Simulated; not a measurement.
Task: Coulomb parameter of the 4f shell of the promethium ion Pm2+ in the model configuration [Xe] 4f4 6s1, as a second difference U = [E(n + 0.25) + E(n - 0.25) - 2 E(n)] / (0.25)^2 with all orbitals relaxed. "Bare": the charge of the atom changes with n. "Screened": the 6s shell takes up the change at fixed total charge, which measures U(4f,4f) + U(6s,6s) - 2 U(4f,6s). Method: scalar-relativistic Kohn-Sham, BLYP, spin-unpolarised, spherical densities, finite nucleus; Fermi nuclear charge, rms radius 4.962 fm; computed with a radial shooting solver on a logarithmic mesh with Libxc functionals. Estimate both.

Result: U(bare) = 16.884 eV, U(screened by 6s) = 7.221 eV, against the Slater integral F0(4f,4f) = 26.845 eV with frozen orbitals.

Cost: 5 timed runs behind this took 0.13 to 0.14 s of wall time each (median 0.13 s), on one thread (processor not recorded).
